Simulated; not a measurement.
CH6FNSi (`CN[SiH2]F`), relaxed with RKS PBE0-D4/def2-TZVP in the Gaussian-basis code of the program from a GFN2-xTB geometry. The force threshold is 0.005 eV/Å; the program also tests the step.

Charge 0, multiplicity 1.

Start:

```xyz
10

C    -1.381   -0.086   -0.140
N    -0.172    0.294    0.557
Si    1.412    0.002   -0.019
F     1.404   -1.534   -0.497
H    -1.191   -1.000   -0.696
H    -1.720    0.684   -0.842
H    -2.180   -0.275    0.579
H    -0.319    1.090    1.157
H     2.302    0.119    1.122
H     1.845    0.707   -1.223
```

```
        step  energy (eV)  largest force (eV/Å)  largest move (Å)
           1  -13215.0792                 0.892             0.000
           2  -13215.1319                 0.368             0.078
           3  -13215.1493                 0.179             0.075
           4  -13215.1709                 0.418             0.200
           5  -13215.1953                 0.219             0.200
6 (rejected)  -13215.1949                 0.675             0.102
           7  -13215.2083                 0.179             0.050
           8  -13215.2194                 0.073             0.100
           9  -13215.2289                 0.262             0.146
          10  -13215.2350                 0.281             0.100
          11  -13215.2473                 0.376             0.200
          12  -13215.2477                 0.250             0.074
          13  -13215.2526                 0.141             0.059
          14  -13215.2536                 0.027             0.013
          15  -13215.2536                 0.010             0.004
          16  -13215.2537                 0.002             0.002
```

End:

```xyz
10

C    -1.386    0.086   -0.234
N    -0.157    0.374    0.476
Si    1.389   -0.141    0.015
F     1.699   -1.688    0.313
H    -1.156   -0.167   -1.272
H    -2.045    0.959   -0.251
H    -1.940   -0.756    0.195
H    -0.296    0.697    1.420
H     2.379    0.635    0.793
H     1.513    0.001   -1.454
```

Hardware: 2 threads of an AMD EPYC 7R13 on a shared host. Wall time 40 s, peak host memory 0.38 GiB.
